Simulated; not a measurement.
## Redistribution: C2H4F2 + C2H4ClI → CHF2I + C3H7Cl

Species: C2H4F2 `CC(F)F`, singlet; C2H4ClI `CC(Cl)I`, singlet; CHF2I `FC(F)I`, singlet; C3H7Cl `CC(C)Cl`, singlet. The partners trade CH3 for I; both sit on C, so the bond types are kept.

Shapes, held fixed at every level: PBE0-D4/def2-TZVP. Programs: an electronic-structure code. The zero-point and thermal change to 298 K, harmonic and unscaled (PBE0-D4/def2-TZVP), is -0.1 kJ/mol.

```
                level                    kind  ΔH(298 K) (kJ/mol)  less CCSD(T)/def2-TZVPP core time (sum over the molecules)
        HF/def2-TZVPP            Hartree–Fock               +25.1                     +1.6                                  –
     SPW92/def2-TZVPP                     LDA               +14.2                     -9.3                               11 s
  B3LYP-D4/def2-TZVPP           global hybrid               +18.8                     -4.7                               38 s
r2SCAN0-D4/def2-TZVPP           global hybrid               +19.0                     -4.5                               44 s
   wB97M-V/def2-TZVPP  range-separated hybrid               +19.7                     -3.8                               99 s
    B2PLYP/def2-TZVPP           double hybrid               +21.6                     -1.9                               48 s
       MP2/def2-TZVPP     perturbation theory               +27.5                     +4.0                                  –
   CCSD(T)/def2-TZVPP   coupled cluster or CI               +23.5                      0.0                             24 min
```

The highest level, CCSD(T)/def2-TZVPP, gives ΔH(298 K) = +23.5 kJ/mol; the levels span +14.2 to +27.5. The column of differences is taken from that level and isn't an error. No measured value is set beside it here. For atoms past krypton def2 sets carry core potentials with scalar relativity. Outer-core shells of I are correlated, in sets that cover them unevenly. Core time is wall time times threads, on shared x86 and Arm servers, and rough.

Run times: 28 timed runs behind this (inputs of 5 to 11 atoms) took 0.7 s to 6.8 min of wall time each (median 6 s), on 2 to 4 threads of Arm Neoverse V1 (where recorded). For example: B3LYP-D4/def2-TZVPP single point (4 runs), 2.3 to 6.5 s each; r2SCAN0-D4/def2-TZVPP single point (4 runs), 2.6 to 7 s each; wB97M-V/def2-TZVPP single point (4 runs), 5.5 to 16 s each; CCSD(T)/def2-TZVPP single point (4 runs), 42 s to 6.8 min each; PBE0-D4/def2-TZVP vibrational analysis (4 runs), 48 s to 3.4 min each. This isn't a like-for-like benchmark. Some hosts were shared, and the program was a development build.
